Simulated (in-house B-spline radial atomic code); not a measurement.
Whole-atom quantities along the 27-electron series, configuration 1s2 2s2 2p6 3s2 3p6 3d3/2(4) 3d5/2(5). Breit and QED terms are first order and not part of the total energy; the density at the nucleus is averaged over the nuclear charge. Computed with a B-spline radial code for spherical atoms: Dirac-Hartree-Fock, jj configuration that fills j = l - 1/2 first, finite nuclei.

| ion | Z | E/Z² (Eh) | Σ<r²> (bohr²) | n(0)/Z³ (bohr⁻³) | Lamb diamagnetic shielding (ppm) | repulsion over attraction | Breit energy (eV) | self-energy (eV) | vacuum polarisation (eV) |
| --- | --- | --- | --- | --- | --- | --- | --- | --- | --- |
| Po57+ | 84 | -2.7608 | 0.51722 | 4.8285 | 9617.48 | 0.06178 | 665.15 | 622.92 | -130.3 |
| At58+ | 85 | -2.7719 | 0.50153 | 5.0625 | 9791.12 | 0.06092 | 692.75 | 653.66 | -138.85 |
| Rn59+ | 86 | -2.783 | 0.48649 | 5.2313 | 9966.99 | 0.060078 | 721.17 | 685.73 | -147.78 |
| Fr60+ | 87 | -2.7943 | 0.47206 | 5.4769 | 10146.4 | 0.059246 | 750.53 | 719.2 | -157.41 |
| Ra61+ | 88 | -2.8056 | 0.45821 | 5.7259 | 10328.7 | 0.058427 | 780.8 | 754.17 | -167.63 |
| Ac62+ | 89 | -2.817 | 0.44489 | 6.032 | 10514.8 | 0.057618 | 812.04 | 790.69 | -178.59 |
| Th63+ | 90 | -2.8285 | 0.4321 | 6.261 | 10703.3 | 0.056825 | 844.2 | 828.82 | -190.03 |
| Pa64+ | 91 | -2.8401 | 0.41979 | 6.6257 | 10896.6 | 0.056037 | 877.43 | 868.68 | -202.51 |
| U65+ | 92 | -2.8518 | 0.40796 | 6.8535 | 11092.1 | 0.055268 | 911.59 | 910.31 | -215.36 |
| Np66+ | 93 | ? | ? | ? | ? | ? | ? | ? | ? |
| Pu67+ | 94 | -2.8757 | 0.38558 | 7.5424 | 11496.6 | 0.05375 | 983.27 | 999.49 | -244.14 |
| Am68+ | 95 | -2.8879 | 0.375 | 7.9262 | 11705.3 | 0.053005 | 1020.79 | 1047.18 | -259.98 |
| Cm69+ | 96 | -2.9003 | 0.3648 | 8.4235 | 11919.5 | 0.052264 | 1059.55 | 1097.06 | -277.17 |
| Bk70+ | 97 | ? | ? | ? | ? | ? | ? | ? | ? |
| Cf71+ | 98 | -2.9254 | 0.34547 | 9.3266 | 12360.4 | 0.050816 | 1140.62 | 1203.57 | -314.44 |
| Es72+ | 99 | ? | ? | ? | ? | ? | ? | ? | ? |
| Fm73+ | 100 | -2.9513 | 0.32746 | 10.335 | 12822.2 | 0.049398 | 1226.84 | 1319.87 | -356.83 |
| Md74+ | 101 | -2.9646 | 0.31891 | 10.906 | 13061.8 | 0.048698 | 1272.02 | 1382.09 | -380.29 |
| No75+ | 102 | -2.9781 | 0.31064 | 11.517 | 13307.6 | 0.048005 | 1318.64 | 1447.27 | -405.37 |

Question: Fill in the row of Np66+.

Answer: E/Z² (Eh): -2.8638; Σ<r²> (bohr²): 0.39656; n(0)/Z³ (bohr⁻³): 7.2836; Lamb diamagnetic shielding (ppm): 11293.3; repulsion over attraction: 0.054499; Breit energy (eV): 946.95; self-energy (eV): 953.91; vacuum polarisation (eV): -229.58.

Question: Fill in the row of Bk70+.

Answer: E/Z² (Eh): -2.9128; Σ<r²> (bohr²): 0.35496; n(0)/Z³ (bohr⁻³): 8.8747; Lamb diamagnetic shielding (ppm): 12137.6; repulsion over attraction: 0.051535; Breit energy (eV): 1099.47; self-energy (eV): 1149.16; vacuum polarisation (eV): -295.25.

Question: Fill in the row of Es72+.

Answer: E/Z² (Eh): -2.9383; Σ<r²> (bohr²): 0.33631; n(0)/Z³ (bohr⁻³): 9.8305; Lamb diamagnetic shielding (ppm): 12588.8; repulsion over attraction: 0.050102; Breit energy (eV): 1183.07; self-energy (eV): 1260.42; vacuum polarisation (eV): -335.

Question: With what power of Z does the column «vacuum polarisation (eV)» change over this range?

Answer: A fit of the logarithm of its size against log Z from Z = 84 to 102 has slope 5.84.

Cost: 19 timed runs behind this took 0.23 to 0.84 s of wall time each (median 0.39 s), on one thread (processor not recorded).
